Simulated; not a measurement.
These are the eigenvalues of the occupied orbitals of an atom or ion with whole-number occupations (eV). Method: scalar-relativistic Kohn-Sham, BLYP, spin-polarised, spherical densities, finite nucleus; Fermi nuclear charge, rms radius of each element as measured or else 0.836 A^(1/3) + 0.57 fm; computed with a radial shooting solver on a logarithmic mesh with Libxc functionals.

1s up: -187520.5
1s down: -187520.5
2s up: -38017.52
2s down: -38017.39
2p up: -28762.67
2p down: -28762.54
3s up: -10175.65
3s down: -10175.58
3p up: -7703.218
3p down: -7703.152
3d up: -6170.960
3d down: -6170.858
4s up: -2903.184
4s down: -2903.058
4p up: -2102.912
4p down: -2102.796
4d up: -1519.838
4d down: -1519.703
4f up: -974.2213
4f down: -974.0916
5s up: -760.0566
5s down: -759.7763
5p up: -494.5155
5p down: -494.2602
5d up: -283.4038
5d down: -283.1368
6s up: -153.1983
6s down: -152.2541
5f up: -90.2456
5f down: -89.7798
6p up: -83.1555
6p down: -81.4926
6d up: -31.1788
7s up: -29.7728
6d down: -28.9056
7p up: -16.9274

Which element is it, and in what charge state? The configuration may be excited. Open shells, if any, are filled with parallel spins first.

Answer. Z = 111, roentgenium, charge +2: Rg2+ in [Rn] 5f14 6d7 7s1 7p1. The list shows which subshells hold electrons but not how many an open one holds; the 1s level, -6891.3 hartree, gives Z - s = 117.4 by -(Z - s)^2/2, which with screening and relativity narrows Z to a few neighbours, and the depths of the outer levels then fix element, charge and occupations together.

Run time: the calculation behind this took 0.29 s of wall time on one thread (processor not recorded).
